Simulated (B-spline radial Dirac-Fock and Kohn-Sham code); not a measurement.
# Elastic scattering of 200 eV electrons by the free francium atom

Calculated with a radial finite-basis atomic code, using relativistic (Dirac) partial waves in the static field of the Dirac-Fock atom with Furness-McCarthy exchange, without polarisation or absorption potentials. Below a few hundred eV the neglected polarisation potential matters, most of all at small angles.

Input file task.json (cfg lists n, l and occupation; rrms is the nuclear radius in fm):

```json
{"items": [{
  "Z": 87,
  "q": 0,
  "cfg": [[1, 0, 2], [2, 0, 2], [2, 1, 6], [3, 0, 2], [3, 1, 6], [3, 2, 10], [4, 0, 2], [4, 1, 6], [4, 2, 10], [4, 3, 14], [5, 0, 2], [5, 1, 6], [5, 2, 10], [6, 0, 2], [6, 1, 6], [7, 0, 1]],
  "A": 223,
  "rrms": 5.6951,
  "do": "elastic",
  "energies": [[200, 0]],
  "theta": [0, 1, 2, 3, 5, 7, 10, 15, 20, 25, 30, 40, 50, 60, 70, 80, 90, 100, 110, 120, 130, 140, 150, 160, 170, 180]
}]}
```

Run with: `python xray2_run.py task.json out`

```
θ (°)  dσ/dΩ (a₀²/sr)  Sherman function
    0             201             0.000
    1             196             0.000
    2             182            -0.001
    3             162            -0.001
    5             115            -0.002
    7            76.0            -0.004
   10            42.2            -0.003
   15            22.5             0.007
   20            15.3             0.025
   25            10.6             0.046
   30            6.42             0.071
   40            1.22             0.103
   50           0.957            -0.208
   60            1.86            -0.142
   70            1.45            -0.088
   80           0.579             0.040
   90           0.225             0.341
  100           0.155             0.264
  110          0.0964            -0.218
  120           0.216            -0.276
  130           0.434            -0.143
  140           0.360            -0.109
  150          0.0582            -0.176
  160          0.0837             0.108
  170           0.558             0.020
  180           0.861             0.000
```

The total elastic cross section is 28.4 a₀², the first transport cross section 6.10 a₀² and the second, weighted with (3/2) sin²θ, 10.3 a₀². The mean deflection is ⟨1 − cos θ⟩ = 0.215, and 4.9 % of the collisions scatter beyond 90°.

On this grid of angles the cross section has minima near 50°, 110°, 150°, from interference among the few low partial waves with large phase shifts.
